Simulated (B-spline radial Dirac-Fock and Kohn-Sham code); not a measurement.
Calculated with a radial finite-basis atomic code, using Dirac-Fock energy differences between relaxed states, corrected for Breit and QED terms. Free atoms and ions in their tabulated ground configurations, energies from the vacuum level.

Question: Order these levels by binding energy, lowest first.
A. Ac⁵⁺ 5d5/2
B. Pt⁵⁺ 5p1/2
C. Dy⁺ 4d3/2
D. V⁵⁺ 3p3/2
E. Mt⁴⁺ 5f7/2
F. Ac⁴⁺ 5d5/2

Answer: E (100.4 eV), F (121.9 eV), D (127.0 eV), A (135.9 eV), B (144.7 eV), C (177.0 eV).

Question: Order these levels by binding energy, lowest first.
A. Gd⁶⁺ 5p
B. Am⁶⁺ 5f
C. Lr³⁺ 6p3/2
D. Ta²⁺ 4f7/2
E. Hs⁺ 6p1/2
F. Tm³⁺ 5s

Answer: D (46.35 eV), C (56.70 eV), B (84.95 eV), E (89.91 eV), F (94.04 eV), A (103.2 eV).
